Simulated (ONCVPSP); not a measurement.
## Logarithmic derivatives: neodymium, ONCV

ONCVPSP 4.0.1 input, shortened (lines: element, Z, core and valence counts, functional; n l f; lmax; l rc ep ncon nbas qcut; lloc lpopt rc5 dvloc0; l nproj debl; icmod fcfact rcfact), PBE, scalar-relativistic:

```
  Nd 60.00    9    4        4      upf
    1    0    2.00
    2    0    2.00
    2    1    6.00
    3    0    2.00
    3    1    6.00
    3    2   10.00
    4    0    2.00
    4    1    6.00
    4    2   10.00
    4    3    4.00
    5    0    2.00
    5    1    6.00
    6    0    2.00
    3
    0    2.40    0.00    4    8    3.80
    1    2.05    0.00    3    6    5.50
    2    2.35    0.27    4    8    3.80
    3    1.60    0.00    5   10   12.10
    4    5    1.30    0.00
    0    2    3.10
    1    2    2.80
    2    2    1.80
    3    2    3.80
    3    4.75    1.05
```

In the d channel the program set the typed energies aside and used 0.050, 1.850 Ha.

The phase is arctan(r·R′/R) of the radial function R(r), unwrapped; energies in Ha, scanned from -3 to 5 Ha. A pole is an energy at which the radial function vanishes at the test radius. The pseudo phase is shifted by a multiple of π to meet the all-electron one at the reference energy, and phase errors are pseudo minus all-electron; the curves can meet again beyond the range given. Levels narrower than the energy grid can be missing from the lists of poles. Where the grid stepped over a known ghost or core level, its pole and its step of π were put in at the level’s energy.

Question: For each channel, where are the poles, and over which energies does the pseudopotential scatter like the atom?

Answer:

| channel | radius (bohr) | reference energy (Ha) | poles, all-electron | poles, pseudo | unbroken range about the reference energy with phases within 0.05 rad | phase error 1 Ha above the reference energy (rad) |
| --- | --- | --- | --- | --- | --- | --- |
| s | 2.44 | -0.13 | -1.30, 3.08 | -1.30, -0.45, 3.10 | -0.5 to 4.7 | +0.009 |
| p | 2.09 | -0.81 | 0.06 | 0.05 | below 4.8 | -0.000 |
| d | 2.38 | 0.05 | 0.98 | 0.98 | the whole range | -0.000 |
| f | 1.62 | -0.06 | 0.36 | 0.36 | the whole range | +0.001 |

Note: ghosts flagged at negative energy: s at -12.3 eV; GHOST(+) flagged for p at 151.0 eV. A true bound ghost makes a file unfit for plane-wave use.

Phases in the p channel:

```json
{"E (Ha)": "-2.98", "all-electron": "1.239", "pseudo": "1.238"}
{"E (Ha)": "-2.54", "all-electron": "1.165", "pseudo": "1.165"}
{"E (Ha)": "-2.10", "all-electron": "1.022", "pseudo": "1.022"}
{"E (Ha)": "-1.66", "all-electron": "0.641", "pseudo": "0.640"}
{"E (Ha)": "-1.22", "all-electron": "-0.491", "pseudo": "-0.491"}
{"E (Ha)": "-0.78", "all-electron": "-1.227", "pseudo": "-1.227"}
{"E (Ha)": "-0.34", "all-electron": "-1.463", "pseudo": "-1.463"}
{"E (Ha)": "0.10", "all-electron": "-1.581", "pseudo": "-1.581"}
{"E (Ha)": "0.54", "all-electron": "-1.665", "pseudo": "-1.666"}
{"E (Ha)": "0.98", "all-electron": "-1.748", "pseudo": "-1.748"}
{"E (Ha)": "1.42", "all-electron": "-1.854", "pseudo": "-1.854"}
{"E (Ha)": "1.86", "all-electron": "-2.039", "pseudo": "-2.039"}
{"E (Ha)": "2.30", "all-electron": "-2.501", "pseudo": "-2.501"}
{"E (Ha)": "2.74", "all-electron": "-3.555", "pseudo": "-3.566"}
{"E (Ha)": "3.18", "all-electron": "-4.177", "pseudo": "-4.191"}
{"E (Ha)": "3.62", "all-electron": "-4.401", "pseudo": "-4.416"}
{"E (Ha)": "4.06", "all-electron": "-4.508", "pseudo": "-4.528"}
{"E (Ha)": "4.50", "all-electron": "-4.572", "pseudo": "-4.604"}
{"E (Ha)": "4.94", "all-electron": "-4.615", "pseudo": "-4.685"}
```

Cost: the ONCVPSP run behind this took 6.2 s of wall time on one thread (processor not recorded).
